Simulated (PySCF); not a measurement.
Geometry:
```tsv
atom	x (Å)	y (Å)	z (Å)
Tc1	-0.024	-0.001	-1.705
Si2	-0.013	0.002	0.905
C3	0.785	1.573	1.596
C4	-1.753	-0.118	1.637
C5	0.986	-1.452	1.593
H6	0.821	1.515	2.696
H7	0.221	2.479	1.326
H8	1.818	1.698	1.234
H9	-2.378	0.742	1.350
H10	-2.270	-1.035	1.314
H11	-1.689	-0.136	2.738
H12	0.558	-2.425	1.307
H13	2.032	-1.428	1.249
H14	0.996	-1.402	2.695
C15	0.040	-0.019	-3.668
O16	0.081	-0.028	-4.810
C17	1.933	0.005	-1.421
O18	3.054	0.013	-1.204
C19	-1.998	0.003	-1.578
O20	-3.134	0.008	-1.472
C21	-0.049	1.969	-1.547
O22	-0.071	3.103	-1.425
C23	-0.043	-1.968	-1.500
O24	-0.063	-3.099	-1.347
```

Geometry: PBE0-D3(BJ)/def2-SVP; GIAO absolute shieldings from PySCF 2.14, gas phase, scalar relativity only through the core potential, averaged over equivalent atoms.

At B3LYP/pcSseg-1 (def2-TZVP on Tc) (330 basis functions):
| atoms | σ (ppm) |
| --- | --- |
| Si2 | 325.1 |
| C17/C19/C21/C23 | -44.2 |
| C15 | -37.6 |
| C3/C4/C5 | 172.4 |
| H6/H7/H8/H9/H10/H11/H12/H13/H14 | 30.95 |
| O18/O20/O22/O24 | -102.1 |
| O16 | -92.5 |

Predict the values at PBE0/pcSseg-1 (def2-TZVP on Tc) on the same geometry.

Answers


```json
{"atoms": "Si2", "σ at PBE0/pcSseg-1 (def2-TZVP on Tc)": "345.6", "change": "+20.5"}
{"atoms": "C17/C19/C21/C23", "σ at PBE0/pcSseg-1 (def2-TZVP on Tc)": "-38.7", "change": "+5.5"}
{"atoms": "C15", "σ at PBE0/pcSseg-1 (def2-TZVP on Tc)": "-33.0", "change": "+4.6"}
{"atoms": "C3/C4/C5", "σ at PBE0/pcSseg-1 (def2-TZVP on Tc)": "177.8", "change": "+5.4"}
{"atoms": "H6/H7/H8/H9/H10/H11/H12/H13/H14", "σ at PBE0/pcSseg-1 (def2-TZVP on Tc)": "30.83", "change": "-0.12"}
{"atoms": "O18/O20/O22/O24", "σ at PBE0/pcSseg-1 (def2-TZVP on Tc)": "-100.1", "change": "+2.0"}
{"atoms": "O16", "σ at PBE0/pcSseg-1 (def2-TZVP on Tc)": "-91.1", "change": "+1.4"}
```

The largest change is at Si2 (silicon bonded to 3 C, Tc). Cost: 330 basis functions. The order of the carbon signals is the same at both levels.

Tc is described by an effective core potential, so it has no shielding of its own here; spin–orbit effects on the atoms bonded to it, which can be large, are absent, and the values of these neighbours are rough.

Wall-clock times with 24 atoms in the input: B3LYP/pcSseg-1 Tc:def2-TZVP NMR shielding, 64 s; PBE0/pcSseg-1 Tc:def2-TZVP NMR shielding, 88 s. They ran on 2 threads of Intel Xeon 6975P-C. Each time covers all that its run computed. The hosts were shared with other jobs.
